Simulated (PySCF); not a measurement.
$^{19}$F chemical shifts

- geometry from GFN2-xTB
- shielding tensors at PBE0/pcSseg-1 (GIAO)
- program: PySCF 2.14
- no solvent, one computed conformer, averaged over atoms made equivalent by symmetry, fast rotation or ring inversion, no relativistic terms

Shieldings were converted by a linear fit to measured shifts: $^{19}$F: δ = 146.13 − 0.903σ +14.6 on sp3 carbon (rms 6.0 ppm, 223 shifts, 7.0 ppm with the 5 outliers that the fit left out vs CFCl3, solution or neat liquid). A few per cent of atoms miss by over 2 rms, more outside the fitted compound classes.

(1) Give the $^{19}$F shifts of `CC/C(F)=P/CC(F)(F)F`, `FCC(F)F`.

(2) Order these by $^{19}$F shift, lowest first.
A. CC[SiH2]C/C([SiH3])=C/F
B. CO[C@@H](C)[C@H](F)C(=O)Cl
C. C[P@@](=O)(c1ccsc1)C(F)(F)F
D. C=CC([SiH3])([SiH3])CCF
E. O=Cc1ccccc1F

Answers

(1) 
```
                                                          compound                            environment  δ (ppm)
[CH3:1][CH2:2]/[C:3]([F:4])=[P:5]/[CH2:6][C:7]([F:8])([F:9])[F:10]               F4: fluorine bonded to C     -6.1
[CH3:1][CH2:2]/[C:3]([F:4])=[P:5]/[CH2:6][C:7]([F:8])([F:9])[F:10]  F8/9/10: fluorine of a CF3 group (×3)    -61.8
                                    [F:1][CH2:2][CH:3]([F:4])[F:5]     F4/5: fluorine of a CF2 group (×2)   -120.2
                                    [F:1][CH2:2][CH:3]([F:4])[F:5]          F1: fluorine on an sp3 carbon   -229.6
```

(2) D (-210.0 ppm, fluorine on an sp3 carbon), B (-164.1 ppm, fluorine on an sp3 carbon), E (-126.4 ppm, aryl fluorine), A (-102.0 ppm, vinylic fluorine), C (-78.0 ppm, fluorine of a CF3 group).

Timing: 7 timed runs behind this (PBE0/pcSseg-1 NMR shielding; inputs of 8 to 21 atoms) took 5.7 to 87 s of wall time each (median 43 s), on one thread of various Arm Neoverse and Intel Xeon processors (where recorded). Some hosts were shared, so the times are rough.
